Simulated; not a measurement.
Consider the redistribution: `NBO[SiH2]Cl` + `N/C=C/[SiH3]` → `N/C=C/[SiH2]Cl` + `NBO[SiH3]`.

Isolated molecules relaxed with PBE0-D4/def2-TZVP; ΔE leaves out vibrations. CCSD(T)/CBS adds triple-zeta CCSD(T) − MP2 to the extrapolated MP2 energy (def2 sets, frozen cores). Double bonds are as drawn, so ΔE can hold a change between cis and trans. DFT in def2-TZVPP. One conformer a species, not always the lowest.

```json
{"level": "PBE0", "ΔE (kJ/mol)": "3.2"}
{"level": "SCS-MP2/def2-TZVPP", "ΔE (kJ/mol)": "3.3"}
```

Q: What does CCSD(T)/CBS give? (Best estimate.)

A: The calculation gave: +4.2 kJ/mol. The listed levels differ from it by -1.0, -0.9 kJ/mol.

Largest T1 diagnostic among the species: 0.012.

CCSD(T)/CBS has its own doubt, a few kJ/mol and more with outer-core shells, so smaller differences from it don't rank the levels.

Wall-clock times of runs on species here: PBE0-D4/def2-TZVP vibrational analysis (3 runs), 96 s to 3.3 min each. They ran on 2 to 4 threads of AMD EPYC 7R13 or Arm Neoverse V2 (where recorded). Some shared hosts; development build.
